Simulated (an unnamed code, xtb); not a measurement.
# Two isomers of C4H8Be

Structure a: `[BeH]/[CH]=C/CC`, a singlet. Structure b: `[BeH][CH]=C(C)C`, a singlet. Both are isolated molecules in the gas phase, relaxed with B3LYP/6-31G*; the shapes shown needn't be the lowest conformers.

a (Å):

```xyz
13

C     0.9732    0.6296   -0.7263
C     0.8037   -0.4725    0.0354
C     2.2182    1.4726   -0.8238
C     1.9783    2.9347   -0.4067
Be   -0.6286   -1.3145    0.0671
H    -1.7905   -1.9652    0.0691
H     0.1449    0.9926   -1.3445
H     1.6827   -0.7617    0.6239
H     2.5798    1.4593   -1.8636
H     3.0102    1.0296   -0.2070
H     2.8911    3.5298   -0.5228
H     1.6615    2.9966    0.6403
H     1.1964    3.3985   -1.0201
```

b (Å):

```xyz
13

C     0.4827   -1.2379   -0.8083
C     0.9659   -0.0558   -0.3588
C     0.0687    1.0918    0.0483
C     2.4418    0.2373   -0.2184
Be   -1.1270   -1.6110   -0.9815
H    -2.4154   -1.9192   -1.1238
H     1.2555   -1.9721   -1.0645
H     0.2770    1.9880   -0.5528
H     0.2411    1.3750    1.0961
H    -0.9955    0.8529   -0.0637
H     3.0571   -0.6149   -0.5212
H     2.6947    0.4942    0.8202
H     2.7301    1.1054   -0.8282
```

Quicker runs give these differences E(b) − E(a): GFN2-xTB −24.6 kJ/mol; HF/STO-3G −11.5 kJ/mol (at GFN2-xTB geometries); r2SCAN-D4/def2-SVP −17.0 kJ/mol (at GFN2-xTB geometries).

**Question.** Estimate E(b) − E(a) at the level CCSD(T)/def2-SVP + ΔMP2/def2-TZVPP.

**Answer.** Calculated at CCSD(T)/def2-SVP + ΔMP2/def2-TZVPP: E(b) − E(a) = −14.7 kJ/mol, so structure b lies lower.

The same difference at several levels:

```tsv
level	geometry	E(b) − E(a) (kJ/mol)	departure from the last row (kJ/mol)	job, with rough time for the two
GFN2-xTB	GFN2-xTB	−24.6	−9.9	optimisation
HF/STO-3G	GFN2-xTB	−11.5	+3.2	single point, 0.24 s
r2SCAN-D4/def2-SVP	GFN2-xTB	−17.0	−2.3	single point, 3 s
B3LYP/6-31G*	B3LYP/6-31G*	−14.7	0.0	optimisation, 38 s
HF/def2-SVP	B3LYP/6-31G*	−10.8	+3.9	part of the CCSD(T) run
MP2/def2-SVP	B3LYP/6-31G*	−15.0	−0.4	part of the CCSD(T) run
CCSD(T)/def2-SVP	B3LYP/6-31G*	−13.8	+0.9	single point
CCSD(T)/def2-SVP + ΔMP2/def2-TZVPP	B3LYP/6-31G*	−14.7		single point, 29 s
```

As drawn, both hold the same kinds of bond in the same numbers. Structure a has 1 methyl group, b 2.

The levels shown agree on the order. The largest departure from CCSD(T)/def2-SVP + ΔMP2/def2-TZVPP is that of GFN2-xTB, 9.9 kJ/mol. The last row adds to CCSD(T) the change of the MP2 difference between the two basis sets, here −0.9 kJ/mol.

With harmonic frequencies from B3LYP/6-31G* (ideal gas, rigid rotor, one conformer each, 200 K, 1 atm): the zero-point term adds −1.6 kJ/mol; ΔH is −16.5 and ΔG −15.8 kJ/mol.

The correlated steps freeze 4 core orbitals; the last core shell of Be is correlated, in a basis made for valence electrons. Mirror images aren't counted in ΔG. Run with the unnamed code, xtb 6.7.1; the last row on 2 threads of Arm Neoverse V2 on a shared host.
